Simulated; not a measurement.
Results of a calculation; reference values are marked as such.
All-electron atom: the chromium ion Cr3+ in [Ar] 3d3 (the NIST ground configuration). Level of theory: scalar-relativistic Kohn-Sham, exchange-only LDA, spin-unpolarised, spherical densities, finite nucleus; Fermi nuclear charge, rms radius 3.6452 fm (a radial shooting solver on a logarithmic mesh with Libxc functionals).

Unscreened Slater integrals over Kohn-Sham orbitals (hartree).

| integral | value |
|---|---|
| F0(3d,3d) | 0.82607 |
| F2(3d,3d) | 0.38643 |
| F4(3d,3d) | 0.24123 |
| F0(3d,3p) | 0.88534 |
| F2(3d,3p) | 0.42145 |
| G1(3d,3p) | 0.52349 |
| G3(3d,3p) | 0.31762 |
| F0(3d,3s) | 0.90643 |
| G2(3d,3s) | 0.39882 |
| F0(3d,2p) | 1.1456 |
| F2(3d,2p) | 0.21188 |
| G1(3d,2p) | 0.15342 |
| G3(3d,2p) | 0.087000 |
| F0(3p,3p) | 0.96041 |
| F2(3p,3p) | 0.48115 |
| F0(3p,3s) | 0.98474 |
| G1(3p,3s) | 0.65322 |
| F0(3p,2p) | 1.3063 |
| F2(3p,2p) | 0.25790 |
| G0(3p,2p) | 0.10129 |
| G2(3p,2p) | 0.10559 |
| F0(3s,3s) | 1.0114 |
| F0(3s,2p) | 1.3466 |
| G1(3s,2p) | 0.11091 |
| F0(2p,2p) | 3.5114 |
| F2(2p,2p) | 1.6490 |

Derived for the open shells (J is the average intra-shell exchange parameter used in DFT+U). 3d: Racah B = F2/49 - 5 F4/441 = 0.005151 hartree, C = 35 F4/441 = 0.01915 hartree, C/B = 3.72, F4/F2 = 0.624, J = (F2 + F4)/14 = 0.04483 hartree.

Timing: the run behind this took 0.09 s (wall time) on one thread (processor not recorded).
